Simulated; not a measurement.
Species: Bk4+. Configuration: [Rn] 5f5 6f2 (not the ground configuration). Method: scalar-relativistic Kohn-Sham, AM05, spin-polarised, spherical densities, finite nucleus; open shells are filled with parallel spins first (spin-orbit coupling, left out, can overturn this in heavy ions); Fermi nuclear charge, rms radius 5.82 fm (estimated from 0.836 A^(1/3) + 0.57 fm); computed with a radial shooting solver on a logarithmic mesh with Libxc functionals.

X-ray form factor f0, the Fourier transform of the density (f0(0) = 93):

sin(theta)/lambda (1/angstrom)  f0 (electrons)
0.05                                    91.859
0.1                                     88.936
0.15                                    85.147
0.2                                     81.058
0.25                                    76.871
0.3                                     72.706
0.4                                     64.965
0.5                                     58.440
0.6                                     53.026
0.8                                     44.416
1                                       37.821
1.25                                    31.506
1.5                                     26.502
2                                       19.199

Timing: the calculation behind this took 0.28 s (wall time) on one thread (processor not recorded).
